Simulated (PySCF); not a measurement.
Spectra and structures to be paired. Computed with PySCF 2.14.0, density-fitted response routines, TDDFT PBE0/def2-SVPD, vertical, gas phase, core orbitals frozen in the response. Geometries: GFN2-xTB; one conformer of each isolated species. Triplets are in the Tamm–Dancoff approximation. Ions are computed without counter-ions or solvent.

A. `CCC(F)(F)O[c+]1cc1F`
B. `F[CH+]c1ccccc1`
C. `C=NC1=CCC=CC1`
D. `[H]/N=C(\C)C(Cl)(Cl)Cl`
E. `CO[C@](C)(F)CF`

Lowest singlet levels (six at most, fewer where fewer were computed) with oscillator strengths:

1. 192 nm (f 0.005); 188 nm (f 0.001); 174 nm (f 0.000); 172 nm (f 0.001); 172 nm (f 0.014); 169 nm (f 0.000); T1 5.73 eV
2. 255 nm (f 0.003); 205 nm (f 0.003); 204 nm (f 0.012); 196 nm (f 0.004); 194 nm (f 0.001); 192 nm (f 0.014); T1 4.09 eV
3. 295 nm (f 0.051); 244 nm (f 0.004); 214 nm (f 0.064); 211 nm (f 0.004); 202 nm (f 0.002); 187 nm (f 0.064); T1 3.18 eV
4. 159 nm (f 0.003); 151 nm (f 0.010); 146 nm (f 0.014); 141 nm (f 0.009); 138 nm (f 0.012); 136 nm (f 0.020); T1 7.65 eV
5. 381 nm (f 0.027); 263 nm (f 0.358); 256 nm (f 0.000); 234 nm (f 0.000); 200 nm (f 0.002); 193 nm (f 0.129); T1 2.25 eV

Problem. Match each spectrum to its molecule.

Solution. 1 = A, 2 = D, 3 = C, 4 = E, 5 = B.
- A: S1 at 6.46 eV, HOMO→LUMO (93%); Löwdin shares by element: HOMO carbon 53% or more, hydrogen 28% or more (atoms not listed hold the other 19%); LUMO carbon 82% or more, hydrogen 7% or more; HOMO -14.06 and LUMO -6.83 eV.
- B: S1 at 3.25 eV, HOMO→LUMO (99%); Löwdin shares by element: HOMO carbon 82% or more (atoms not listed hold the other 18%); LUMO carbon 69% or more (atoms not listed hold the other 31%); HOMO -12.98 and LUMO -8.83 eV; point group Cs, 2 of its 6 listed states under f = 0.0005.
- C: S1 at 4.21 eV, HOMO→LUMO (82%), HOMO-2→LUMO (9%); Löwdin shares by element: HOMO carbon 52% or more, nitrogen 18% (atoms not listed hold the other 30%); LUMO carbon 51% or more, nitrogen 27% (atoms not listed hold the other 22%); HOMO -6.40 and LUMO -0.90 eV.
- D: S1 at 4.86 eV, HOMO→LUMO (96%); Löwdin shares by element: HOMO nitrogen 54%, chlorine 13% or more, carbon 8% or more, hydrogen 6% or more (atoms not listed hold the other 19%); LUMO carbon 36% or more, nitrogen 28%, chlorine 17% or more (atoms not listed hold the other 18%); HOMO -8.07 and LUMO -1.40 eV.
- E: S1 at 7.78 eV, HOMO→LUMO (97%); Löwdin shares by element: HOMO oxygen 50%, carbon 26% or more (atoms not listed hold the other 24%); LUMO carbon 34% or more, hydrogen 19% or more (atoms not listed hold the other 47%); HOMO -8.33 and LUMO 0.62 eV.

Without π bonds the low states may be Rydberg-like; a valence basis with one diffuse set may place them up to an eV too high.

Run times: 5 timed runs behind this (TDDFT PBE0/def2-SVPD; inputs of 11 to 17 atoms) took 29 to 55 s of wall time each (median 46 s), on one thread of various Arm Neoverse and Intel Xeon processors. The hosts were shared with other jobs, which can slow a run.
